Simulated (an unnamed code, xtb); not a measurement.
One start relaxed at several levels (xtb for GFN2-xTB, else the unnamed code in def2-TZVP; correlated levels with the program's default frozen cores; the unnamed code runs restricted): C2H3FSi (intended: SMILES FC#C[SiH3]), force-field geometry of the drawing.

```xyz
7

F     -0.6011     3.0561    -0.9282
C     -0.3546     1.8032    -0.5476
C     -0.1318     0.6699    -0.2035
Si     0.2041    -1.0374     0.3151
H      1.3781    -1.0578     1.2001
H      0.4684    -1.8657    -0.8708
H     -0.9629    -1.5684     1.0349
```
Charge 0, spin multiplicity 1.

MP2 started from a stationary point reached with PBE0/def2-TZVP. Bonds are judged by distance (1.2 times the sum of covalent radii, 1.32 for bridging hydrogen, 1.5 where pieces are held stiffly; atoms across a flat four-ring of two O, N, S or halogen bridges, and doubly bridged s-block atoms, are not joined).

| level | first stationary point | lowering from it (kcal/mol) | final structure | point group | C–C bonds (Å) | C–F bonds (Å) | C–Si bonds (Å) | lowest mode (cm⁻¹) | rough cost (core-s, shared machine) |
|---|---|---|---|---|---|---|---|---|---|
| GFN2-xTB | minimum | 0.0 | same bonds | C3v | 1.200 | 1.290 | 1.849 | 135 | - |
| PBE | minimum | 0.0 | same bonds | C3v | 1.216 | 1.281 | 1.821 | 140 | 80 |
| PBE0 | minimum | 0.0 | same bonds | C3v | 1.203 | 1.267 | 1.817 | 147 | 90 |
| MP2 | minimum | 0.0 | same bonds | C3v | ___ | ___ | ___ | ___ | 300 (from a pre-relaxed start) |

Estimate the withheld MP2 entries.


- MP2, C–C bonds (Å): 1.218
- MP2, C–F bonds (Å): 1.277
- MP2, C–Si bonds (Å): 1.822
- MP2, lowest mode (cm⁻¹): 138
